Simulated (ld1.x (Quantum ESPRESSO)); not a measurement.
Results of a calculation; reference values are marked as such.
**Hardness and transferability of assorted potentials**

Generated with ld1.x 7.5 (TM, RRKJ, ultrasoft, PAW), atompaw 4.2 or ONCVPSP 4.0.1. The cutoff is in Ry: for ld1.x and atompaw files where the sum of valence levels is converged to 10 mRy in a Bessel basis, for ONCV files where the hardest occupied wave has 1 mHa per electron of residual kinetic energy. The error is the largest all-electron minus pseudo excitation energy over each file’s own four to seven test configurations (ionisations up to +4, promotions, holes and added fractions of an electron), all of which were solved. The labels leave out finer settings (local radius, basis sizes, second energies), which also bear on the numbers. Spin-polarised tests are not counted. The rows are a selection from randomly drawn settings: files with unsolved tests, undetermined cutoffs or missed reference levels are left out.

A true bound ghost makes a file unfit for plane-wave use even where its test errors are small: the radial tests pick states by their node count and pass the ghost by.

| element | potential | cutoff (Ry) | largest error (meV) | bound ghosts |
| --- | --- | --- | --- | --- |
| N | TM semilocal, PBE, non-relativistic, rc 0.90/1.45 (sp), local s, core correction no, reference 2s2 2p2 | 60 | +449 | none |
| Cf | PAW, revPBE, scalar-relativistic, rc 3.30/3.75/2.50 (spd), local smoothed, core correction yes, reference 6d1 7s2 7p0 | 12 | -121 | none |

Task: Fill in the row for B: TM, PBE, scalar-relativistic, rc 1.00/2.50/2.00 (spd), local s, core correction yes, reference 2s2 2p1.

Result: cutoff 55 Ry, largest error +155 meV, bound ghosts: none.

Task: Fill in the row for Cr: TM, revPBE, scalar-relativistic, rc 1.15/0.95/1.30 (spd), local d, core correction yes, reference 3s2 3p6 3d3 4s0 4p0.

Result: cutoff 120 Ry, largest error +300 meV, bound ghosts: none.

Task: Fill in the row for Nd: ultrasoft, BLYP, non-relativistic, rc 2.00/2.40/3.05/1.40 (spdf), local smoothed, core correction yes, reference 4f3 5s2 5p6 5d0 6s0 6p0.

Result: cutoff 70 Ry, largest error +157 meV, bound ghosts: s.

Run times: 5 timed runs behind this needed 0.77 to 4.3 s of wall time each (median 2.6 s), on one thread (processor not recorded).
